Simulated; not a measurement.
Computed with an electronic-structure code on PBE0-D4/def2-TZVP structures; ΔE is electronic, products minus reactants. CCSD(T)/CBS adds triple-zeta CCSD(T) − MP2 to the extrapolated MP2 energy (def2 sets, frozen cores). Functionals use def2-TZVPP. For Ga outer-core shells are correlated without core-valence functions, which leaves a few kJ/mol of doubt a bond. Scalar relativity is left out up to krypton. One conformer a species, not always the lowest.

Consider the formal exchange of groups at a Ga–N bond: `C[NH][GaH][CH3]` + `CCCC` → `[CH3][GaH][CH3]` + `CCCNC`.

`C[NH][GaH][CH3]`:

Cartesian coordinates in Å:
```
C -1.091 -1.413 0.453
N 0.266 -1.282 -0.016
Ga 1.187 0.237 -0.419
C 0.291 1.972 -0.215
H -1.150 -1.893 1.439
H -1.719 -1.994 -0.234
H -1.551 -0.427 0.551
H 0.732 -2.169 -0.122
H 2.658 0.001 -0.903
H -0.747 1.866 0.102
H 0.816 2.583 0.523
H 0.309 2.520 -1.160
```

`CCCC`:

Z-matrix (Å, degrees):
```
C
C 1 1.519
H 1 1.094 2 111.1
H 1 1.092 2 111.7 3 120.2
H 1 1.094 2 111.1 3 -119.5
C 2 1.520 1 113.1 3 59.7
H 2 1.096 1 109.7 3 -62.3
H 2 1.096 1 109.7 3 -178.2
C 6 1.519 2 113.1 1 179.9
H 6 1.096 2 109.1 1 57.5
H 6 1.097 2 109.1 1 -57.7
H 9 1.094 6 111.1 2 59.7
H 9 1.094 6 111.1 2 -59.8
H 9 1.092 6 111.7 2 180.0
```

`[CH3][GaH][CH3]`:

Z-matrix (Å, degrees):
```
C
Ga 1 1.971
H 1 1.091 2 112.5
H 1 1.096 2 109.0 3 119.1
H 1 1.092 2 111.5 3 -123.0
C 2 1.971 1 120.1 3 157.3
H 2 1.579 1 120.0 3 -22.6
H 6 1.092 2 111.5 1 33.7
H 6 1.096 2 109.0 1 -84.2
H 6 1.091 2 112.5 1 156.7
```

`CCCNC`:

Cartesian coordinates in Å:
```
C -0.039 -1.526 1.269
C 0.061 -0.011 1.225
C 0.873 0.501 0.043
N 0.309 0.112 -1.235
C -0.871 0.858 -1.609
H -0.484 -1.910 0.349
H -0.645 -1.861 2.113
H 0.952 -1.980 1.368
H 0.526 0.365 2.142
H -0.942 0.428 1.199
H 0.977 1.598 0.132
H 1.882 0.079 0.103
H 1.011 0.203 -1.956
H -0.741 1.952 -1.552
H -1.709 0.594 -0.960
H -1.161 0.599 -2.629
```

```csv
level,ΔE (eV)
revPBE-D4,0.84
r2SCAN-D4,0.90
PBE0-D4,0.85
BHLYP-D4,0.89
ωB97M-V,0.84
MP2/def2-TZVPP,0.92
CCSD(T)/def2-TZVPP,0.90
HF/CBS(def2),0.91
```

Problem. What does CCSD(T)/CBS give? (Estimate.)

Solution. Computed: +0.92 eV. The listed levels differ from it by -0.08, -0.02, -0.07, -0.03, -0.08, 0.00, -0.02, -0.01 eV.

Largest T1 diagnostic among the species: 0.013.

Leaving LDA and LC-ωPBE aside and taking each functional with its dispersion term where it has one, the values, not all of them listed here, spread over 0.08 eV, from revPBE-D4 to B2PLYP. At CCSD(T), def2-SVP lies +0.06 eV from the extrapolated value and def2-TZVPP −0.02 eV.

CCSD(T)/CBS has its own doubt, a few kJ/mol and more with outer-core shells, so smaller differences from it don't rank the levels.

Wall times of runs on species here (10 to 16 atoms): revPBE-D4/def2-TZVPP single point (4 runs), 1.2 to 2.2 s each; PBE0-D4/def2-TZVPP single point (4 runs), 1.9 to 3.2 s each; BHLYP-D4/def2-TZVPP single point (4 runs), 2 to 3.4 s each; B97M-V/def2-TZVPP single point (4 runs), 5 to 9 s each; PBE0-D4/def2-TZVP relaxation (4 runs), 18 to 76 s each; PBE0-D4/def2-TZVP vibrational analysis (4 runs), 84 s to 3.1 min each. They ran on 2 to 4 threads of AMD EPYC 7B13 or Intel Xeon Platinum 8581C (where recorded). Some hosts were shared with other jobs. The program was a development build.
